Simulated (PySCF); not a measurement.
PySCF job for Fe(OH)3 (FeH3O3), SMILES [Fe]([OH])([OH])[OH] (connectivity only; charge and spin as stated), neutral, multiplicity 6, r2SCAN/def2-TZVPD. Geometry optimised at TPSSh-D3(BJ)/def2-SVP. The spin state was assumed, not searched. Other conformers were not sampled.

```python
import numpy as np
from pyscf import gto, scf, dft, lo
from pyscf.data import radii
from pyscf.prop.polarizability import uks as pol

mol = gto.M(
    atom='''
    Fe   -0.00000000   -0.00000000    0.00000000
    O    -1.79640755   -0.10946699   -0.00000000
    H    -2.36229423    0.67767935    0.00000000
    O     0.80340258    1.61046807    0.00000000
    H     1.76803465    1.70696715   -0.00000000
    O     0.99300497   -1.50100108    0.00000000
    H     0.59425959   -2.38464648   -0.00000000
    ''',
    basis='def2-TZVPD',
    charge=0,
    spin=5,
    max_memory=1600,
    verbose=4,
)
mf = dft.UKS(mol, xc='r2scan').density_fit(auxbasis='def2-universal-jkfit')
mf.grids.level = 4
mf.conv_tol = 1e-10
mf.max_cycle = 100
mf.kernel()
fine, coarse = mf.grids, dft.Grids(mol).set(level=1).build(with_non0tab=True)
for _ in range(3):  # follow internal instabilities
    mf.grids = coarse
    mo, _, stable, _ = mf.stability(return_status=True, nroots=4)
    mf.grids = fine
    if stable:
        break
    mf.kernel(mf.make_rdm1(mo, mf.mo_occ))
mf.analyze()

# [left out here: the lines that compute and print the populations, bond orders and multipoles]
```

Program output:

```
PySCF version 2.14.0

[INPUT] verbose = 4
[INPUT] num. atoms = 7
[INPUT] num. electrons = 53
[INPUT] charge = 0
[INPUT] spin (= nelec alpha-beta = 2S) = 5
[INPUT] symmetry False subgroup None
[INPUT] Mole.unit = angstrom
[INPUT] Symbol           X                Y                Z      unit          X                Y                Z       unit  Magmom
[INPUT]  1 Fe     0.000000000000   0.000000000000   0.000000000000 AA    0.000000000000   0.000000000000   0.000000000000 Bohr   0.0
[INPUT]  2 O     -1.796407550000  -0.109466990000   0.000000000000 AA   -3.394718277601  -0.206862630781   0.000000000000 Bohr   0.0
[INPUT]  3 H     -2.362294230000   0.677679350000   0.000000000000 AA   -4.464089120340   1.280628371773   0.000000000000 Bohr   0.0
[INPUT]  4 O      0.803402580000   1.610468070000   0.000000000000 AA    1.518210843969   3.043343584657   0.000000000000 Bohr   0.0
[INPUT]  5 H      1.768034650000   1.706967150000   0.000000000000 AA    3.341101267241   3.225700417129   0.000000000000 Bohr   0.0
[INPUT]  6 O      0.993004970000  -1.501001080000   0.000000000000 AA    1.876507433632  -2.836480953876   0.000000000000 Bohr   0.0
[INPUT]  7 H      0.594259590000  -2.384646480000   0.000000000000 AA    1.122987871996  -4.506328751108   0.000000000000 Bohr   0.0

nuclear repulsion = 253.359864241274
number of shells = 73
number of NR pGTOs = 293
number of NR cGTOs = 195
basis = def2-TZVPD
ecp = {}


[settings echo left out]
init E= -1490.17371452599

WARN: alpha nocc = 29  HOMO 0.0746645730549573 >= LUMO 0.0746664141053621

  beta  nocc = 24  HOMO = -0.380309329677041  LUMO = -0.0200027773729252

WARN: HOMO 0.0746645730549573 >= LUMO -0.0200027773729252

cycle= 1 E= -1476.75234991922  delta_E= 13.4  |g|= 4.69  |ddm|= 29.2
  alpha nocc = 29  HOMO = -0.943181557006461  LUMO = -0.719902673280814
  beta  nocc = 24  HOMO = -1.33366665558118  LUMO = -1.17365113760645

WARN: HOMO -0.943181557006461 >= LUMO -1.17365113760645

[...]
spin_pop of  5 O 5dxy      0.00013
spin_pop of  5 O 5dyz      0.00004
spin_pop of  5 O 5dz^2     0.00023
spin_pop of  5 O 5dxz      0.00004
spin_pop of  5 O 5dx2-y2    0.00027
spin_pop of  5 O 4f-3      0.00001
spin_pop of  5 O 4f-2      0.00000
spin_pop of  5 O 4f-1     -0.00002
spin_pop of  5 O 4f+0     -0.00002
spin_pop of  5 O 4f+1     -0.00001
spin_pop of  5 O 4f+2     -0.00000
spin_pop of  5 O 4f+3     -0.00001
spin_pop of  6 H 1s        0.00355
spin_pop of  6 H 2s        0.00049
spin_pop of  6 H 3s        0.00006
spin_pop of  6 H 2px       0.00009
spin_pop of  6 H 2py       0.00029
spin_pop of  6 H 2pz       0.00028
spin_pop of  6 H 3px       0.00000
spin_pop of  6 H 3py       0.00026
spin_pop of  6 H 3pz       0.00002
 ** Mulliken Spin Density (per atom)  **
spin density of  0 Fe =      4.00333
spin density of  1 O =      0.32720
spin density of  2 H =      0.00504
spin density of  3 O =      0.32717
spin density of  4 H =      0.00504
spin density of  5 O =      0.32718
spin density of  6 H =      0.00504
 ** Mulliken pop alpha/beta on meta-lowdin orthogonal AOs **
 ** Mulliken pop       alpha | beta **
pop of  0 Fe 1s        1.00000 | 1.00000
pop of  0 Fe 2s        0.99990 | 0.99992
pop of  0 Fe 3s        0.99992 | 0.99969
pop of  0 Fe 4s        0.20046 | 0.12749
pop of  0 Fe 5s        0.00376 | 0.00169
pop of  0 Fe 6s        0.00197 | 0.00081
pop of  0 Fe 2px       0.99998 | 0.99999
pop of  0 Fe 2py       0.99998 | 0.99999
pop of  0 Fe 2pz       0.99998 | 0.99999
pop of  0 Fe 3px       0.99989 | 0.99990
pop of  0 Fe 3py       0.99989 | 0.99990
pop of  0 Fe 3pz       0.99995 | 0.99999
pop of  0 Fe 4px       0.00522 | 0.00309
pop of  0 Fe 4py       0.00522 | 0.00309
pop of  0 Fe 4pz       0.00938 | 0.00961
pop of  0 Fe 5px       0.00224 | 0.00094
pop of  0 Fe 5py       0.00224 | 0.00094
pop of  0 Fe 5pz       0.00060 | 0.00015
pop of  0 Fe 6px       0.00045 | 0.00030
pop of  0 Fe 6py       0.00045 | 0.00030
pop of  0 Fe 6pz       0.00043 | 0.00030
pop of  0 Fe 3dxy      0.98951 | 0.23393
pop of  0 Fe 3dyz      0.99592 | 0.23473
pop of  0 Fe 3dz^2     0.97350 | 0.09515
pop of  0 Fe 3dxz      0.99592 | 0.23473
pop of  0 Fe 3dx2-y2    0.98951 | 0.23393
pop of  0 Fe 4dxy      0.00228 | 0.00109
pop of  0 Fe 4dyz      0.00345 | 0.00168
pop of  0 Fe 4dz^2     0.00145 | 0.00019
pop of  0 Fe 4dxz      0.00344 | 0.00168
pop of  0 Fe 4dx2-y2    0.00228 | 0.00109
pop of  0 Fe 5dxy      0.00033 | 0.00038
pop of  0 Fe 5dyz      0.00009 | 0.00006
pop of  0 Fe 5dz^2     0.00022 | 0.00014
pop of  0 Fe 5dxz      0.00009 | 0.00006
pop of  0 Fe 5dx2-y2    0.00033 | 0.00038
pop of  0 Fe 6dxy      0.00042 | 0.00021
pop of  0 Fe 6dyz      0.00007 | 0.00015
pop of  0 Fe 6dz^2     0.00023 | 0.00004
pop of  0 Fe 6dxz      0.00007 | 0.00015
pop of  0 Fe 6dx2-y2    0.00042 | 0.00021
pop of  0 Fe 4f-3      0.00006 | 0.00005
pop of  0 Fe 4f-2      0.00002 | 0.00002
pop of  0 Fe 4f-1      0.00002 | 0.00002
pop of  0 Fe 4f+0      0.00002 | 0.00003
pop of  0 Fe 4f+1      0.00002 | 0.00002
pop of  0 Fe 4f+2      0.00002 | 0.00002
pop of  0 Fe 4f+3      0.00005 | 0.00008
pop of  1 O 1s        0.99997 | 0.99998
pop of  1 O 2s        0.88248 | 0.86222
pop of  1 O 3s        0.00341 | 0.00211
pop of  1 O 4s        0.00038 | 0.00034
pop of  1 O 5s        0.00064 | 0.00017
pop of  1 O 6s        0.00030 | 0.00007
pop of  1 O 2px       0.87201 | 0.76789
pop of  1 O 2py       0.83732 | 0.79781
pop of  1 O 2pz       0.98582 | 0.82785
pop of  1 O 3px       0.00333 | 0.00183
pop of  1 O 3py       0.00213 | 0.00248
pop of  1 O 3pz       0.00522 | 0.00553
pop of  1 O 4px       0.00162 | 0.00085
pop of  1 O 4py       0.00035 | 0.00033
pop of  1 O 4pz       0.00015 | 0.00018
pop of  1 O 5px       0.00070 | 0.00031
pop of  1 O 5py       0.00027 | 0.00023
pop of  1 O 5pz       0.00033 | 0.00023
pop of  1 O 3dxy      0.00189 | 0.00173
pop of  1 O 3dyz      0.00081 | 0.00068
pop of  1 O 3dz^2     0.00085 | 0.00087
pop of  1 O 3dxz      0.00030 | 0.00054
pop of  1 O 3dx2-y2    0.00130 | 0.00128
pop of  1 O 4dxy      0.00068 | 0.00050
pop of  1 O 4dyz      0.00023 | 0.00018
pop of  1 O 4dz^2     0.00025 | 0.00011
pop of  1 O 4dxz      0.00058 | 0.00064
pop of  1 O 4dx2-y2    0.00037 | 0.00026
pop of  1 O 5dxy      0.00085 | 0.00058
pop of  1 O 5dyz      0.00009 | 0.00003
pop of  1 O 5dz^2     0.00030 | 0.00007
pop of  1 O 5dxz      0.00072 | 0.00070
pop of  1 O 5dx2-y2    0.00023 | 0.00010
pop of  1 O 4f-3      0.00005 | 0.00005
pop of  1 O 4f-2      0.00002 | 0.00002
pop of  1 O 4f-1      0.00007 | 0.00009
pop of  1 O 4f+0      0.00003 | 0.00005
pop of  1 O 4f+1      0.00005 | 0.00006
pop of  1 O 4f+2      0.00000 | 0.00000
pop of  1 O 4f+3      0.00015 | 0.00016
pop of  2 H 1s        0.31711 | 0.31356
pop of  2 H 2s        0.00439 | 0.00390
pop of  2 H 3s        0.00277 | 0.00272
pop of  2 H 2px       0.00150 | 0.00104
pop of  2 H 2py       0.00088 | 0.00097
pop of  2 H 2pz       0.00210 | 0.00183
pop of  2 H 3px       0.00038 | 0.00022
pop of  2 H 3py       0.00029 | 0.00018
pop of  2 H 3pz       0.00044 | 0.00041
pop of  3 O 1s        0.99997 | 0.99998
pop of  3 O 2s        0.88247 | 0.86222
pop of  3 O 3s        0.00341 | 0.00211
pop of  3 O 4s        0.00038 | 0.00034
pop of  3 O 5s        0.00064 | 0.00017
pop of  3 O 6s        0.00030 | 0.00007
pop of  3 O 2px       0.75485 | 0.73830
pop of  3 O 2py       0.95449 | 0.82741
pop of  3 O 2pz       0.98581 | 0.82786
pop of  3 O 3px       0.00156 | 0.00157
pop of  3 O 3py       0.00390 | 0.00273
pop of  3 O 3pz       0.00522 | 0.00553
pop of  3 O 4px       0.00071 | 0.00055
pop of  3 O 4py       0.00126 | 0.00062
pop of  3 O 4pz       0.00015 | 0.00018
pop of  3 O 5px       0.00025 | 0.00021
pop of  3 O 5py       0.00072 | 0.00032
pop of  3 O 5pz       0.00033 | 0.00023
pop of  3 O 3dxy      0.00099 | 0.00089
pop of  3 O 3dyz      0.00075 | 0.00109
pop of  3 O 3dz^2     0.00085 | 0.00087
pop of  3 O 3dxz      0.00037 | 0.00014
pop of  3 O 3dx2-y2    0.00220 | 0.00211
pop of  3 O 4dxy      0.00051 | 0.00039
pop of  3 O 4dyz      0.00068 | 0.00077
pop of  3 O 4dz^2     0.00025 | 0.00011
pop of  3 O 4dxz      0.00013 | 0.00006
pop of  3 O 4dx2-y2    0.00054 | 0.00037
pop of  3 O 5dxy      0.00047 | 0.00027
pop of  3 O 5dyz      0.00063 | 0.00060
pop of  3 O 5dz^2     0.00030 | 0.00007
pop of  3 O 5dxz      0.00018 | 0.00013
pop of  3 O 5dx2-y2    0.00061 | 0.00041
pop of  3 O 4f-3      0.00005 | 0.00005
pop of  3 O 4f-2      0.00001 | 0.00002
pop of  3 O 4f-1      0.00002 | 0.00002
pop of  3 O 4f+0      0.00003 | 0.00005
pop of  3 O 4f+1      0.00010 | 0.00012
pop of  3 O 4f+2      0.00001 | 0.00001
pop of  3 O 4f+3      0.00015 | 0.00016
pop of  4 H 1s        0.31711 | 0.31356
pop of  4 H 2s        0.00439 | 0.00390
pop of  4 H 3s        0.00277 | 0.00272
pop of  4 H 2px       0.00049 | 0.00047
pop of  4 H 2py       0.00190 | 0.00154
pop of  4 H 2pz       0.00210 | 0.00183
pop of  4 H 3px       0.00039 | 0.00015
pop of  4 H 3py       0.00029 | 0.00026
pop of  4 H 3pz       0.00044 | 0.00041
pop of  5 O 1s        0.99997 | 0.99998
pop of  5 O 2s        0.88247 | 0.86222
pop of  5 O 3s        0.00341 | 0.00211
pop of  5 O 4s        0.00038 | 0.00034
pop of  5 O 5s        0.00064 | 0.00017
pop of  5 O 6s        0.00030 | 0.00007
pop of  5 O 2px       0.93714 | 0.84237
pop of  5 O 2py       0.77219 | 0.72334
pop of  5 O 2pz       0.98582 | 0.82785
pop of  5 O 3px       0.00330 | 0.00306
pop of  5 O 3py       0.00216 | 0.00124
pop of  5 O 3pz       0.00522 | 0.00553
pop of  5 O 4px       0.00063 | 0.00036
pop of  5 O 4py       0.00135 | 0.00081
pop of  5 O 4pz       0.00015 | 0.00018
pop of  5 O 5px       0.00050 | 0.00028
pop of  5 O 5py       0.00047 | 0.00025
pop of  5 O 5pz       0.00033 | 0.00023
pop of  5 O 3dxy      0.00191 | 0.00189
pop of  5 O 3dyz      0.00012 | 0.00007
pop of  5 O 3dz^2     0.00085 | 0.00087
pop of  5 O 3dxz      0.00100 | 0.00116
pop of  5 O 3dx2-y2    0.00128 | 0.00112
pop of  5 O 4dxy      0.00038 | 0.00025
pop of  5 O 4dyz      0.00030 | 0.00029
pop of  5 O 4dz^2     0.00025 | 0.00011
pop of  5 O 4dxz      0.00050 | 0.00053
pop of  5 O 4dx2-y2    0.00066 | 0.00050
pop of  5 O 5dxy      0.00030 | 0.00017
pop of  5 O 5dyz      0.00049 | 0.00046
pop of  5 O 5dz^2     0.00030 | 0.00007
pop of  5 O 5dxz      0.00031 | 0.00027
pop of  5 O 5dx2-y2    0.00078 | 0.00051
pop of  5 O 4f-3      0.00005 | 0.00005
pop of  5 O 4f-2      0.00000 | 0.00000
pop of  5 O 4f-1      0.00009 | 0.00011
pop of  5 O 4f+0      0.00003 | 0.00005
pop of  5 O 4f+1      0.00003 | 0.00004
pop of  5 O 4f+2      0.00002 | 0.00002
pop of  5 O 4f+3      0.00015 | 0.00016
pop of  6 H 1s        0.31711 | 0.31356
pop of  6 H 2s        0.00439 | 0.00390
pop of  6 H 3s        0.00277 | 0.00272
pop of  6 H 2px       0.00159 | 0.00150
pop of  6 H 2py       0.00080 | 0.00051
pop of  6 H 2pz       0.00210 | 0.00183
pop of  6 H 3px       0.00024 | 0.00024
pop of  6 H 3py       0.00043 | 0.00017
pop of  6 H 3pz       0.00044 | 0.00041
In total            29.00000 | 24.00000
 [note: PySCF takes these on meta-Lowdin orbitals]
 ** Mulliken atomic charges   ( Nelec_alpha | Nelec_beta ) **
charge of  0Fe =      1.62010  (    14.19161     10.18828 )
charge of  1O =     -0.88532  (     4.60626      4.27906 )
charge of  2H =      0.34529  (     0.32988      0.32484 )
charge of  3O =     -0.88533  (     4.60625      4.27908 )
charge of  4H =      0.34529  (     0.32987      0.32483 )
charge of  5O =     -0.88532  (     4.60625      4.27907 )
charge of  6H =      0.34529  (     0.32987      0.32484 )
Dipole moment(X, Y, Z, Debye):  0.00014,  0.00002, -0.00000
Mulliken charges [ 1.3865 -0.7377  0.2755 -0.7377  0.2755 -0.7376  0.2755] spin [4.2319 0.2481 0.0079 0.2482 0.0079 0.2481 0.0079]
lowdin charges [ 0.9749 -0.3398  0.0148 -0.3398  0.0148 -0.3398  0.0148] spin [3.9928 0.3171 0.0187 0.317  0.0187 0.317  0.0187]
meta_lowdin charges [ 1.6201 -0.8853  0.3453 -0.8853  0.3453 -0.8853  0.3453] spin [4.0033 0.3272 0.005  0.3272 0.005  0.3272 0.005 ]
bond order Fe1-O2: Mayer 0.802, Wiberg (Lowdin) 1.396
bond order Fe1-H3: Mayer 0.022, Wiberg (Lowdin) 0.118
bond order O2-H3: Mayer 0.952, Wiberg (Lowdin) 1.343
bond order Fe1-O4: Mayer 0.802, Wiberg (Lowdin) 1.396
bond order O2-O4: Mayer -0.041, Wiberg (Lowdin) 0.130
bond order Fe1-H5: Mayer 0.022, Wiberg (Lowdin) 0.118
bond order O4-H5: Mayer 0.952, Wiberg (Lowdin) 1.343
bond order Fe1-O6: Mayer 0.802, Wiberg (Lowdin) 1.396
bond order O2-O6: Mayer -0.041, Wiberg (Lowdin) 0.130
bond order O4-O6: Mayer -0.041, Wiberg (Lowdin) 0.130
bond order Fe1-H7: Mayer 0.022, Wiberg (Lowdin) 0.118
bond order O6-H7: Mayer 0.952, Wiberg (Lowdin) 1.343
dipole / D [ 0.0001  0.     -0.    ] traceless quadrupole (Buckingham) / D A [[ 1.239e-01  2.000e-04 -0.000e+00]
 [ 2.000e-04  1.239e-01  0.000e+00]
 [-0.000e+00  0.000e+00 -2.478e-01]]
ESP charges [ 1.0589 -0.7689  0.4169 -0.7732  0.4197 -0.7706  0.4173]
Isotropic polarizability 50.2216076704
Polarizability anisotropy 24.8550348113
```

Self-consistency was reached.

Cost: about 11 core-minutes (a rough figure).
